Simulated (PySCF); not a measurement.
Identify the unknown among the candidates.

All candidates are C6H9ClO2Si.

* 13C NMR: chemical shifts (computed TMS as zero) by class: 161.2 (1 C), 93.0 (1 C), 79.8 (1 C), 53.3 (1 C), 29.2 (1 C), -0.1 (1 C) ppm [GIAO PBE0/pcSseg-1]
* 1H NMR: chemical shifts (computed TMS as zero) by class: 4.32 (2 H), 3.91 (3 H), 3.41 (2 H), 2.07 (2 H) ppm [GIAO PBE0/pcSseg-1]
* Rotational structure: rotational constants A, B, C: 1.812, 0.362, 0.332 GHz [GFN2-xTB]
* Dipole: 2.37 D [PBE0/pcSseg-1]
* NMR, other nuclei: isotropic shieldings of nuclei other than C and H, by class: -121 (1 O), 137 (1 O), 385 (1 Si), 929 (1 Cl) ppm [GIAO PBE0/pcSseg-1]

Electronic properties: PySCF, gas phase, density fitting. Levels stand in brackets. Isolated species at its GFN2-xTB geometry (one conformer only). Each NMR value is the plain mean over a class of atoms that symmetry, rotation or inversion makes alike.

Task: Which candidate is it?
A. `CC(C)=C(C=O)C(=O)[SiH2]Cl`
B. `CO[SiH2]C(=O)C#CCCCl`
C. `COC(=O)C#CC[SiH2]CCl`
D. `C/C(C=O)=C(/C=O)C[SiH2]Cl`
E. `CC(=O)[C@@H](C[SiH3])C(Cl)=C=O`

Result: C. It is `COC(=O)C#CC[SiH2]CCl`. Numbering: `[CH3:1][O:2][C:3](=[O:4])[C:5]#[C:6][CH2:7][SiH2:8][CH2:9][Cl:10]`. Its formula, C6H9ClO2Si, gives 3 degrees of unsaturation: 0 rings and 3 π bonds in the structure found. 6 carbons fall into 6 classes; from least to most shielded: ester carbonyl carbon [C3] (161.2 ppm), alkyne carbon [C6] (93.0 ppm), alkyne carbon [C5] (79.8 ppm), methoxy carbon [C1] (53.3 ppm), sp3 C–Cl carbon [C9] (29.2 ppm), sp3 carbon bound to silicon [C7] (-0.1 ppm). Hydrogen classes from least to most shielded: 2 H on an SiH2 silicon, Si8 (4.32 ppm), 3 H on a methoxy carbon, C1 (3.91 ppm, a mean of values up to 0.6 ppm apart in this geometry), 2 H on an sp3 C–Cl carbon, C9 (3.41 ppm, a mean of values up to 0.6 ppm apart in this geometry), 2 H on an sp3 carbon bound to silicon, C7 (2.07 ppm, a mean of values up to 0.6 ppm apart in this geometry). The other shieldings belong to: -121 ppm, ester carbonyl oxygen [O4]; 137 ppm, ester single-bonded oxygen [O2]; 385 ppm, SiH2 silicon [Si8]; 929 ppm, alkyl chlorine [Cl10]. The optimised geometry has point group C1 and is an asymmetric top.

The others, at the same levels:
- `CO[SiH2]C(=O)C#CCCCl` fails: its computed 13C shifts are 231.2 (1 C), 110.4 (1 C), 87.7 (1 C), 53.6 (1 C), 47.9 (1 C), 26.7 (1 C) ppm, 1H shifts are 4.84 (2 H), 4.08 (3 H), 3.64 (2 H), 2.94 (2 H) ppm and rotational constant A is 3.707 GHz (against 1.812 GHz).
- `CC(C)=C(C=O)C(=O)[SiH2]Cl` fails: its computed 13C shifts are 234.5 (1 C), 197.1 (1 C), 182.5 (1 C), 141.8 (1 C), 27.2 (1 C), 24.5 (1 C) ppm, 1H shifts are 10.24 (1 H), 5.16 (2 H), 2.58 (3 H), 2.38 (3 H) ppm and rotational constant A is 1.447 GHz (against 1.812 GHz).
- `CC(=O)[C@@H](C[SiH3])C(Cl)=C=O` fails: its computed 13C shifts are 217.1 (1 C), 211.8 (1 C), 70.1 (1 C), 49.8 (1 C), 35.8 (1 C), 9.9 (1 C) ppm, 1H shifts are 3.76 (3 H), 2.54 (1 H), 2.44 (3 H), 1.24 (1 H), 0.75 (1 H) ppm and rotational constant A is 1.208 GHz (against 1.812 GHz).
- `C/C(C=O)=C(/C=O)C[SiH2]Cl` fails: its computed 13C shifts are 202.6 (1 C), 191.3 (1 C), 160.7 (1 C), 154.1 (1 C), 29.2 (1 C), 13.4 (1 C) ppm, 1H shifts are 10.84 (1 H), 10.75 (1 H), 5.35 (2 H), 2.25 (3 H), 2.23 (2 H) ppm and smallest rotational constant is 0.399 GHz (against 0.332 GHz).

Each candidate is one conformer, not necessarily the lowest. Dipoles, sizes and rotational constants follow the conformer. The torsions of the flexible species, by atom-mapped SMILES:
- `[CH3:1][O:2][C:3](=[O:4])[C:5]#[C:6][CH2:7][SiH2:8][CH2:9][Cl:10]`: C1–O2–C3–O4 0°, C6–C7–Si8–C9 55°, C7–Si8–C9–Cl10 65°
- `[CH3:1][O:2][SiH2:3][C:4](=[O:5])[C:6]#[C:7][CH2:8][CH2:9][Cl:10]`: C1–O2–Si3–C4 49°, O2–Si3–C4–O5 -44°, C7–C8–C9–Cl10 179°
- `[CH3:1][C:2]([CH3:3])=[C:4]([CH:5]=[O:6])[C:7](=[O:8])[SiH2:9][Cl:10]`: C2–C4–C5–O6 -160°, C2–C4–C7–O8 -33°, C4–C7–Si9–Cl10 -50°
- `[CH3:1][C:2](=[O:3])[C@@H:4]([CH2:5][SiH3:6])[C:7]([Cl:8])=[C:9]=[O:10]`: C1–C2–C4–C5 151°, C2–C4–C5–Si6 -68°, C2–C4–C7–Cl8 86°
- `[CH3:1]/[C:2]([CH:3]=[O:4])=[C:5](/[CH:6]=[O:7])[CH2:8][SiH2:9][Cl:10]`: C1–C2–C3–O4 3°, C2–C5–C6–O7 -156°, C2–C5–C8–Si9 134°, C5–C8–Si9–Cl10 -147°

Time and hardware: 5 timed runs behind this (PBE0/pcSseg-1 NMR shielding; inputs of 19 atoms) took 62 s to 3.2 min of wall time each (median 1.9 min), on one thread of various Arm Neoverse and Intel Xeon processors. The hosts were shared with other jobs.
